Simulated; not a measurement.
Ideal-gas functions of CH5AsO2 (`OC[AsH]O`) at 400 K and 1 bar, from a frequency run at PBE0-D4/def2-TZVP.

Molar mass 123.97 g/mol, point group C1 (symmetry number 1), electronic degeneracy 1, moments of inertia 64.864, 139.434, 189.047 u Å². Harmonic wavenumbers (cm⁻¹, unscaled): 128, 201, 235, 340, 510, 565, 650, 688, 813, 900, 1034, 1106, 1183, 1290, 1407, 1473, 2191, 3006, 3102, 3762, 3896.

Use S(trans) = R[1.5 ln M + 2.5 ln T − 1.1517]; rotational temperatures θ = 24.2544 K / I; S(rot) = R[ln(√π/σ · √(T³/θAθBθC)) + 1.5]; for each mode x = 1.438777 ν̃/T, S = R[x/(eˣ − 1) − ln(1 − e⁻ˣ)] and H = RT x/(eˣ − 1); 1 cm⁻¹ = 0.0119627 kJ/mol; R = 8.31446 J/(mol·K).

Problem. By hand: the entropy, in J/(mol·K).

Solution. Translation 175.1. Rotation: θ = 0.3739, 0.1739, 0.1283 K, giving 111.9. Vibration, mode by mode: 14.84, 11.19, 9.96, 7.14, 4.35, 3.72, 2.92, 2.62, 1.84, 1.43, 0.97, 0.79, 0.63, 0.46, 0.32, 0.26, 0.03, 0.00, 0.00, 0.00, 0.00, in all 63.5. Electronic 0.0. Sum 350.5 J/(mol·K).

Problem. By hand: H − E and G − E in kJ/mol, counted from the electronic energy.

Solution. Zero-point energy ½ × 28480 × 0.0119627 = 170.3; thermal vibration 14.6; translation, rotation and pV give 4 RT = 13.3. H − E = 198.2 kJ/mol, and G − E = 198.2 − 400 × 350.5/1000 = 58.0 kJ/mol.

Vibration gives 18 % of the entropy, 14.8 J/(mol·K) of it from the mode under 150 cm⁻¹: soft modes count most, and the harmonic formula is weakest for them. The sum counts one conformer and one mirror image; others add a mixing term.

Wall times of runs on this molecule (9 atoms): PBE0-D4/def2-TZVP relaxation, 17 s; PBE0-D4/def2-TZVP vibrational analysis, 54 s. They ran on 4 threads of Intel Xeon 6975P-C. The hosts were shared with other jobs. The program was a development build.
